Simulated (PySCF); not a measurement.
The PySCF input:
```python
from pyscf import gto, scf, dft
from pyscf.prop import polarizability

mol = gto.M(
    atom='''
O    -0.54108154    1.67173179    0.19204531
Si   -0.21164407    0.09282210    0.19983942
O    -1.56824979   -0.73407385   -0.00615338
F     0.39813198   -0.24174487    1.65296986
Cl    1.08794920   -0.49731397   -1.17341386
H     0.13007533    2.33496151    0.32947085
H    -2.37073220   -0.50569338    0.45694871
''',
    basis='6-31g',
    verbose=3,
)

mf = dft.RKS(mol)
mf.xc = 'camb3lyp'
mf.kernel()
alpha = mf.Polarizability().polarizability()[2, 2]
print('alpha_zz =', alpha)
```

### Question
What polarisability along z does PySCF with CAMB3LYP/6-31G, polarisability give?

### Answer
27.3 bohr³

### Question
Estimate the nuclear repulsion energy that CAMB3LYP/6-31G, polarisability returns for this input.

### Answer
323.5534 Eh

### Question
Estimate the number of basis functions that CAMB3LYP/6-31G, polarisability returns for this input.

### Answer
57

### Question
Give the total energy at the level CAMB3LYP/6-31G, polarisability.

### Answer
-1001.1145 Eh
